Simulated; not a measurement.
Polarisability of the astatine ion At7+, [Xe] 4f14 5d10, at imaginary frequency. Calculated with a radial shooting solver on a logarithmic mesh with Libxc functionals: scalar-relativistic Kohn-Sham, LDA (Slater exchange, VWN5 correlation), spin-polarised, spherical densities, finite nucleus; Fermi nuclear charge, rms radius 5.5391 fm. Response by self-consistent Sternheimer equations with the Hartree and adiabatic LDA kernel, the relativistic mass of each level held fixed and spin-orbit coupling left out.

| w (hartree) | alpha1(iw) (bohr^3) | alpha2(iw) (bohr^5) |
|---|---|---|
| 0.00266 | 1.843 | 3.250 |
| 0.0143 | 1.843 | 3.250 |
| 0.0360 | 1.843 | 3.248 |
| 0.0697 | 1.842 | 3.244 |
| 0.118 | 1.839 | 3.232 |
| 0.186 | 1.834 | 3.207 |
| 0.280 | 1.822 | 3.156 |
| 0.413 | 1.798 | 3.058 |
| 0.605 | 1.751 | 2.885 |
| 0.892 | 1.657 | 2.611 |
| 1.35 | 1.479 | 2.232 |
| 2.12 | 1.172 | 1.761 |
| 3.59 | 0.7427 | 1.189 |
| 6.94 | 0.3271 | 0.5621 |
| 17.5 | 0.08652 | 0.1288 |

Static values: alpha1 = 1.843 bohr^3 (0.2731 angstrom^3; uncoupled 2.847), alpha2 = 3.250 bohr^5, alpha3 = 7.263 bohr^7. C6 = 7.517, C8 = 60.25, triple-dipole C9 = 9.955 atomic units. One-pole (London) frequency 4 C6 / (3 alpha1^2) = 2.951 hartree, against 4.538 for minus the highest occupied eigenvalue.

Run time: the run behind this took 1.5 s on one thread (processor not recorded).
